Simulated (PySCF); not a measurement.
Choosing a molecule for a target property.

All species are isolated and taken at one optimised geometry, non-relativistic unless stated. Electronic properties by PySCF.

Dipoles, sizes and rotational constants follow the conformer. The torsions of the flexible species, by atom-mapped SMILES:
- `[H]/[C:1]=[C:2](/[F:3])[SiH2:4][C:5](=[O:6])[C:7]([CH3:8])=[O:9]`: C1–C2–Si4–C5 -170°, C2–Si4–C5–O6 -104°, Si4–C5–C7–C8 178°
- `[CH2:1]=[CH:2]/[CH:3]=[C:4]/[CH3:5]`: C1–C2–C3–C4 -178°
- `[H]/[N:1]=[C:2]\[CH2:3][CH2:4][CH2:5][NH2:6]`: N1–C2–C3–C4 152°, C2–C3–C4–C5 173°, C3–C4–C5–N6 -62°, H–N6–C5–C4 178°, H–N6–C5–C4 -63°
- `[CH3:1]/[N:2]=[CH:3]/[C:4]([CH3:5])[NH2:6]`: N2–C3–C4–C5 177°, H–N6–C4–C3 155°, H–N6–C4–C3 11°
- `[CH3:1]/[N:2]=[CH:3]/[C@@H:4]([CH3:5])[NH:6]`: N2–C3–C4–C5 149°, H–N6–C4–C3 84°

(1) Wanted: isotropic g value between 2.0016 and 2.0025 (unrestricted B3LYP/pcH-1, mean-field spin–orbit) and smallest rotational constant below 1.5 GHz (GFN2-xTB), at GFN2-xTB geometries. Which candidate meets both?
A. `C/N=C/[C@@H](C)[NH]` [radical]
B. `C=C/C=[C]/C` [radical]
C. `C/N=C/[C](C)N` [radical]
D. `[H]/N=[C]\CCCN` [radical]
E. `CC#C[CH]C` [radical]
F. `[H]/[C]=C(/F)[SiH2]C(=O)C(C)=O` [radical]

## Answers

(1) F. Computed values:
```
                                 species  isotropic g value  smallest rotational constant
                [H]/N=[C]\CCCN [radical]            2.00154                     1.382 GHz
[H]/[C]=C(/F)[SiH2]C(=O)C(C)=O [radical]            2.00172                     0.903 GHz
                   C=C/C=[C]/C [radical]            2.00219                     2.048 GHz
                     CC#C[CH]C [radical]            2.00272                     1.981 GHz
                 C/N=C/[C](C)N [radical]            2.00336                     1.655 GHz
           C/N=C/[C@@H](C)[NH] [radical]            2.00453                     1.713 GHz
```

Run times: 6 timed runs behind this (inputs of 12 to 15 atoms) took 20 s to 1.7 min of wall time each (median 41 s), on one thread of Arm Neoverse V1 or Arm Neoverse V2. The hosts were shared with other jobs, which can slow a run.
